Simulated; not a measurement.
One geometry of Al(SMe2)Me3 (C₅H₁₅AlS), several levels of theory.

```yaml
crystal:
  periodic: [false, false, false]
  atoms:
    - {symbol: Al, position_ang: [-0.469133, 0.115675, -0.969277]}
    - {symbol: S, position_ang: [-0.411656, -0.006591, 1.554539]}
    - {symbol: C, position_ang: [0.884738, 1.199913, 1.972900]}
    - {symbol: C, position_ang: [0.470908, -1.571772, 1.839490]}
    - {symbol: H, position_ang: [1.786807, 1.031645, 1.353901]}
    - {symbol: H, position_ang: [1.127456, 1.136873, 3.051212]}
    - {symbol: H, position_ang: [0.467960, 2.199511, 1.746699]}
    - {symbol: H, position_ang: [1.379004, -1.628801, 1.208304]}
    - {symbol: H, position_ang: [0.730446, -1.670490, 2.911210]}
    - {symbol: H, position_ang: [-0.225878, -2.381203, 1.551612]}
    - {symbol: C, position_ang: [1.478811, 0.072517, -1.402840]}
    - {symbol: H, position_ang: [1.604527, -0.012274, -2.506408]}
    - {symbol: H, position_ang: [2.027739, -0.795718, -0.974298]}
    - {symbol: H, position_ang: [2.025689, 0.994202, -1.105302]}
    - {symbol: C, position_ang: [-1.400007, 1.864967, -1.147455]}
    - {symbol: H, position_ang: [-1.536507, 2.119268, -2.222330]}
    - {symbol: H, position_ang: [-0.836654, 2.714375, -0.702483]}
    - {symbol: H, position_ang: [-2.414699, 1.863341, -0.694521]}
    - {symbol: C, position_ang: [-1.506567, -1.551902, -1.296489]}
    - {symbol: H, position_ang: [-1.747375, -1.641828, -2.379451]}
    - {symbol: H, position_ang: [-2.480583, -1.572436, -0.761068]}
    - {symbol: H, position_ang: [-0.955015, -2.479282, -1.027935]}
basis:
  gaussian: {orbitals: 6-31G}
hamiltonian: {xc: {name: B3LYP}, dispersion: d4}
scf: {omitted_lower_state_checks: [starts]}
output: {orbitals: {seedname: orbitals}}
```

The file start.molden holds the orbitals of an earlier run on this structure, at another level or in another basis.

```sh
$ dft run in.yaml --threads 2 --pin off --events-out ev --progress --plain --max-ram 22528MiB --backend cuda --devices 0, --max-vram 18GiB
```

Shortened log:

```
Functional definition: B3LYP
1393 factors; integrals over basis functions are off by at most 1.9e-4 eV
mean field evaluation 1: about -22843.6602 eV, gradient 8.4e1 eV
mean field evaluation 2: about -22835.5606 eV, gradient 9.5e1 eV
mean field evaluation 4: about -22860.8374 eV, gradient 2.3e0 eV
mean field evaluation 8: about -22861.1553 eV, gradient 1.1e-1 eV
mean field evaluation 16: about -22861.1553 eV, gradient 3.3e-5 eV
mean field -22861.15532025 eV, -840.1319621717 hartree, gradient 3.3e-5 eV, S^2 0.000000; 0 other end points of the search recorded, 0 dependent functions left out
reference -22861.15561917 eV, -840.1319731568 hartree; 37, 37 occupied and 64, 64 virtual orbitals, 1393 factors
Total energy: -22862.01794033 eV, -840.1636628749 hartree
Checks for a lower state left out: starts
```

Hardware: 2 threads of AMD EPYC 7R13 on a shared host and a share (18 GiB) of an NVIDIA H100 80GB HBM3. Wall time 2.7 s, peak host memory 0.81 GiB.

As the first input, with `gaussian: {orbitals: def2-SVP, initial_orbitals: start.molden}`, `hamiltonian: {xc: {name: LC-wPBE, parameters: {omega: 0.1/bohr}}}` (abridged; 2.2 s):

```
Functional definition: LC-wPBE
mean field -22839.96369447 eV, -839.3531842885 hartree, gradient 1.6e-5 eV, S^2 0.000000
Total energy: -22839.96369463 eV, -839.3531842944 hartree
Checks for a lower state left out: starts
```

First input, but with `gaussian: {orbitals: def2-SVP, initial_orbitals: start.molden}`, `hamiltonian: {xc: {name: LC-wPBE, parameters: {omega: 0.3/bohr}}}` (abridged; 2.8 s):

```
Functional definition: LC-wPBE
mean field -22843.81131800 eV, -839.4945818452 hartree, gradient 1.4e-5 eV, S^2 0.000000
Total energy: -22843.81131802 eV, -839.4945818457 hartree
Checks for a lower state left out: starts
```

The first input with `gaussian: {orbitals: def2-SVP, initial_orbitals: start.molden}`, `hamiltonian: {xc: {name: LC-wPBE, parameters: {omega: 0.2/bohr}}}` (abridged; 2.6 s):

```
Functional definition: LC-wPBE
mean field -22841.81800208 eV, -839.4213288359 hartree, gradient 1.5e-5 eV, S^2 0.000000
Total energy: -22841.81800211 eV, -839.4213288373 hartree
Checks for a lower state left out: starts
```

As the first input, with `gaussian: {orbitals: def2-TZVP, initial_orbitals: start.molden}`, `hamiltonian: {xc: hf}` (abridged; 2 s):

```
Functional definition: HF
mean field -22793.15304270 eV, -837.6329245653 hartree, gradient 1.5e-5 eV, S^2 0.000000
Total energy: -22793.15304270 eV, -837.6329245653 hartree
Checks for a lower state left out: starts
```

The first input with `gaussian: {orbitals: def2-TZVP, initial_orbitals: start.molden}`, `correlation: {method: mp2}` and without the key `hamiltonian` (abridged; 3.7 s):

```
Functional definition: HF
mean field -22793.15317069 eV, -837.6329292687 hartree, gradient 3.5e-6 eV, S^2 0.000000
15 core orbitals not correlated: weight in the atoms' cores, before any rotation towards them, 1.000 or more for the frozen orbitals, at most 0.000 for the correlated occupied ones
second order -30.87155251 eV of doubles, -0.00000000 eV of singles
Total energy: -22824.02472320 eV, -838.7674378980 hartree
Checks for a lower state left out: starts
```

First input, but with `gaussian: {orbitals: def2-TZVP, initial_orbitals: start.molden}`, `hamiltonian: {xc: {name: CAM-B3LYP}, dispersion: d4}`, `output: {forces: true, orbitals: {seedname: orbitals}}` (abridged; 6 s):

```
Functional definition: CAM-B3LYP
mean field -22862.89253859 eV, -840.1958037681 hartree, gradient 2.4e-5 eV, S^2 0.000000
Total energy: -22863.38037798 eV, -840.2137315350 hartree
Atom 0 force    -0.014117    -0.002208    -0.004780 eV/Å
Atom 1 force     0.574357    -0.090995     0.088982 eV/Å
Atom 2 force     0.093130     0.161107     0.021667 eV/Å
Atom 3 force     0.048840    -0.185648     0.003528 eV/Å
Atom 4 force    -0.534017     0.074465     0.371993 eV/Å
Atom 5 force    -0.139501     0.026964    -0.630585 eV/Å
Atom 6 force     0.245771    -0.550242     0.140565 eV/Å
Atom 7 force    -0.534911     0.056181     0.384953 eV/Å
Atom 8 force    -0.146629     0.068007    -0.625642 eV/Å
Atom 9 force     0.402380     0.443114     0.173146 eV/Å
Atom 10 force     0.372557    -0.016508    -0.164096 eV/Å
Atom 11 force    -0.070042     0.050531     0.584836 eV/Å
Atom 12 force    -0.308845     0.477465    -0.219213 eV/Å
Atom 13 force    -0.301224    -0.502144    -0.150342 eV/Å
Atom 14 force    -0.156988     0.308493    -0.111565 eV/Å
Atom 15 force     0.064067    -0.124535     0.558581 eV/Å
Atom 16 force    -0.294804    -0.453204    -0.221005 eV/Å
Atom 17 force     0.538233    -0.001230    -0.225050 eV/Å
Atom 18 force    -0.188157    -0.283785    -0.144903 eV/Å
Atom 19 force     0.120414     0.038607     0.563530 eV/Å
Atom 20 force     0.519998     0.011608    -0.266078 eV/Å
Atom 21 force    -0.290511     0.493958    -0.128520 eV/Å
Dipole moment:     0.382318    -0.092913     0.797809 e Å
Checks for a lower state left out: starts
```

Geometry: PBE-D4/def2-SVP.

B3LYP takes the VWN-RPA correlation. Correlated methods freeze 15 core orbitals.
